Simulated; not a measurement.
Final energies of OsH4 in kcal/mol relative to the state "singlet", each level at its own relaxed geometry (unnamed code in def2-TZVP with def2 ECPs; no orbitals frozen; open shells unrestricted; singlets unrestricted at PBE, unrestricted at r2SCAN, unrestricted at B3LYP (VWN5), unrestricted at PBE0, unrestricted at CCSD(T)). Multiplicity 3 is not shown (unconverged, doubtful, dissociated or too high). These are local relaxations, not a global search.

The multiplicity alone is fixed; the levels may sit in different spatial states of the open shells.

CCSD(T) started from a stationary point reached with PBE0/def2-TZVP with def2 ECPs, and so inherits that basin.

The structure taken as zero, at CCSD(T)/def2-TZVP with def2 ECPs:

```xyz
5

Os     0.0000     0.0000     0.0000
H     -0.0226     0.0134     1.5900
H      1.5066    -0.0027    -0.5087
H     -0.7434     1.2930    -0.5516
H     -0.7406    -1.3037    -0.5296
```
Charge 0, spin multiplicity 1.

```tsv
state	ends at CCSD(T) as	PBE	r2SCAN	B3LYP (VWN5)	PBE0	CCSD(T)
singlet	bonds of the start, tetrahedral (Td)	0.0	0.0	0.0	0.0	0.0
quintet	bonds of the start, four-coordinate with largest angles of 143° and 139° (Cs)	52.1	43.7	50.9	45.3	…
```

Question: Estimate the withheld CCSD(T) energies.

Answer: 
- quintet, CCSD(T): 42.3

Frozen orbitals beyond the core potentials: 0. Spin–orbit coupling is left out, which matters for heavy atoms.
